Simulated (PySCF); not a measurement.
**Radial density of Mt⁷⁰⁺ (meitnerium, charge +70)**

BHandHLYP, [Kr] 4d3, high-spin 4F determinant. Computed with PySCF 2.14 in an uncontracted even-tempered set (17 s from 12 bohr⁻², ratio 2.5; 11 p from 16 bohr⁻², ratio 2.5; 8 d from 16 bohr⁻², ratio 2.5; 4 f from 68 bohr⁻², ratio 2.7; 3 g from 100 bohr⁻², ratio 2.7), with the non-relativistic Hamiltonian (point nucleus).

| r (bohr) | 4πr²ρ (e/bohr) | 4πr²(ρα − ρβ) |
| --- | --- | --- |
| 0.000242 | 0.6591 | 0.0000 |
| 0.000408 | 1.799 | 0.0000 |
| 0.000686 | 4.790 | 0.0000 |
| 0.00115 | 12.24 | -0.0001 |
| 0.00194 | 29.17 | -0.0002 |
| 0.00326 | 61.92 | -0.0004 |
| 0.00549 | 108.5 | -0.0005 |
| 0.00923 | 141.4 | 0.0024 |
| 0.0155 | 135.3 | 0.0472 |
| 0.0261 | 160.0 | 0.5139 |
| 0.0439 | 204.3 | 3.1932 |
| 0.0739 | 170.6 | 6.9575 |
| 0.124 | 168.1 | 0.1633 |
| 0.209 | 67.40 | 14.1391 |
| 0.352 | 28.32 | 5.8765 |
| 0.592 | 0.2200 | 0.0558 |

A non-relativistic calculation at this Z misses sizeable relativistic shifts. Spin-orbit coupling is strong in this species (close to jj coupling), so the high-spin LS determinant is a model state, not a physical level.
